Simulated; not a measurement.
Hg LXI, 20 electrons, occupied as [Ar] 3d1 4s1 (not the ground configuration).

Calculated with a radial shooting solver on a logarithmic mesh with Libxc functionals: Dirac Kohn-Sham, XLYP, spin-unpolarised, spherical densities, point nucleus; open shells fill j = l - 1/2 first.

Energy parts (eV):
total: -431301.78
kinetic: 512096.44
electron-nucleus: -987871.26
Hartree: 50182.50
exchange-correlation: -5709.46

Orbitals (lengths in bohr, moments of r in powers of bohr; r(max) is where P^2 peaks):
orbital,occ.,eigenvalue (eV),r(max)
1s1/2,2,-87594.71,0.01021
2s1/2,2,-19134.31,0.05914
2p1/2,2,-18575.15,0.04347
2p3/2,4,-16599.40,0.05087
3s1/2,2,-7367.975,0.1610
3p1/2,2,-7151.575,0.1494
3p3/2,4,-6644.281,0.1628
3d3/2,1,-6343.742,0.1246
3d5/2,0,-6228.017,0.1282
4s1/2,1,-3823.691,0.3253
4p1/2,0,-3729.152,0.3172
4p3/2,0,-3537.336,0.3368
4d3/2,0,-3408.856,0.3120
4d5/2,0,-3364.004,0.3173
4f5/2,0,-3245.037,0.2456
4f7/2,0,-3227.820,0.2478
5s1/2,0,-2349.660,0.5561

The highest occupied level is 4s1/2 at -3823.7 eV. The configuration is held as typed, so some empty levels lie below it. The density falls to 0.001 e/bohr^3 at r = 0.75 bohr.

Time and hardware: the run behind this needed 0.1 s on one thread (processor not recorded).
